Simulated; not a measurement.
The same ligand exchange along the group Mg, Zn, Cd.

Calculated with an electronic-structure code (gas phase, PBE0-D4/def2-TZVP geometries, no zero-point term in ΔE). CCSD(T)/CBS adds triple-zeta CCSD(T) − MP2 to the extrapolated MP2 energy (def2 sets, frozen cores). This one scheme is used for every species. DFT in def2-TZVPP. def2 core potentials past Kr. For Br, Cd, Mg outer-core shells are correlated without core-valence functions, which leaves a few kJ/mol of doubt a bond. Scalar relativity is left out up to krypton.

```tsv
reaction	ωB97X-V (eV)	PBE-D4 (eV)	CCSD(T)/CBS(def2) (eV)
`[Cl][Mg][Br]` + HBr → `[Br][Mg][Br]` + HCl	-0.09	-0.08	-0.10
`[Cl][Zn][Br]` + HBr → `[Br][Zn][Br]` + HCl	-0.17	-0.17	-0.19
`[Cl][Cd][Br]` + HBr → `[Br][Cd][Br]` + HCl	-0.24	-0.24	-0.26
```

Largest T1 diagnostic: 0.011, for `[Cl][Cd][Br]`.

Wall-clock times of runs on species here: PBE0-D4/def2-TZVP vibrational analysis (8 runs), 1.5 to 33 s each. They ran on 2 to 4 threads of various AMD EPYC and Arm Neoverse processors (where recorded). Some shared hosts; development build.
